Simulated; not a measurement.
Reactions of CH9BN2Si, SMILES `BN(C)[SiH2]N`.

Isolated molecules relaxed with PBE0-D4/def2-TZVP; ΔE leaves out vibrations. CBS: MP2 limit from def2 TZ/QZ plus the TZ coupled-cluster correction, frozen cores. This one scheme is used for every species, atoms too. Open shells (•) are unrestricted, without spin–orbit coupling. Spin–orbit coupling would lower the free atoms: a little for B, C, Si. Elements past krypton have def2 core potentials. Bonds to Ge, I, In are less sure, by a few kJ/mol each and by 10 to 20 or more in all where they break to atoms, as the def2 sets lack core-valence functions. Scalar relativity is left out up to krypton. Each species was taken in one conformer, which may not be the lowest.

(1) Order these by ΔE at CCSD(T)/CBS, lowest first. (An estimate is asked.)
A. `BN(C)[SiH2]N` → B• + C• + 9 H• + 2 N• + Si•
B. `BN(C)[SiH2]N` + `NC(F)S` → `BNC(F)S` + `CN[SiH2]N`
C. `BN(C)[SiH2]N` → `B[N]C`• + `N[SiH2]`•
D. `BN(C)[SiH2]N` + `[NH2][GeH2][OH]` → `N[SiH2][O][GeH2][NH2]` + `BNC`
E. `BN(C)[SiH2]N` + `[F][In]([F])[SH]` → `BN(C)[SiH2]S` + `[NH2][In]([F])[F]`
F. `BN(C)[SiH2]N` → `CB[SiH](N)N`
G. `BN(C)[SiH2]N` + SiH₄ → `BN(C)[SiH2][SiH3]` + NH₃
H. `BN(C)[SiH2]N` + HI → `N[SiH2]I` + `BNC`

Largest T1 diagnostic: 0.024, for `B[N]C`•.

Answers

(1) D (-0.88 eV), H (-0.53 eV), B (+0.05 eV), G (+0.59 eV), E (+0.79 eV), F (+0.89 eV), C (+4.80 eV), A (+52.25 eV).

Wall times of runs on species here (2 to 15 atoms): PBE0-D4/def2-TZVP relaxation (18 runs), 2 to 60 s each on 2 to 4 threads, plus one NVIDIA H100 GPU for one of the runs; PBE0-D4/def2-TZVP vibrational analysis (14 runs), 3.6 s to 9.6 min each on 2 to 4 threads. They ran on various AMD EPYC and Arm Neoverse processors (where recorded). Some hosts and some GPUs were shared with other jobs. The program was a development build.
